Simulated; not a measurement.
Lr X, 94 electrons, occupied as [Rn] 5f8. All-electron calculation, Dirac Kohn-Sham, PBE, spin-unpolarised, spherical densities, finite nucleus; open shells fill j = l - 1/2 first; Fermi nuclear charge, rms radius 5.95 fm (estimated from 0.836 A^(1/3) + 0.57 fm). Program: a radial shooting solver on a logarithmic mesh with Libxc functionals.

Unscreened Slater integrals over Kohn-Sham orbitals (eV). Large and small components are both included.

integral          value
F0(6p3/2,6p3/2)  18.449
F2(6p3/2,6p3/2)  10.212
F0(6p3/2,5f7/2)  21.315
F2(6p3/2,5f7/2)  8.9609
G2(6p3/2,5f7/2)  4.3873
G4(6p3/2,5f7/2)  3.5406
F0(6p3/2,5f5/2)  21.402
F2(6p3/2,5f5/2)  8.8606
G2(6p3/2,5f5/2)  4.1846
G4(6p3/2,5f5/2)  3.4040
F0(6p3/2,6p1/2)  19.572
G2(6p3/2,6p1/2)  9.8030
F0(5f7/2,5f7/2)  28.593
F2(5f7/2,5f7/2)  14.672
F4(5f7/2,5f7/2)  9.7901
F6(5f7/2,5f7/2)  7.2738
F0(5f7/2,5f5/2)  28.852
F2(5f7/2,5f5/2)  14.794
F4(5f7/2,5f5/2)  9.8707
G2(5f7/2,5f5/2)  14.762
G4(5f7/2,5f5/2)  9.8526
G6(5f7/2,5f5/2)  7.3209
F0(5f7/2,6p1/2)  23.560
G4(5f7/2,6p1/2)  5.2533
F0(5f5/2,5f5/2)  29.120
F2(5f5/2,5f5/2)  14.929
F4(5f5/2,5f5/2)  9.9631
F0(5f5/2,6p1/2)  23.682
G2(5f5/2,6p1/2)  6.6373
F0(6p1/2,6p1/2)  21.084

Run time: the run behind this took 0.14 s of wall time on one thread (processor not recorded).
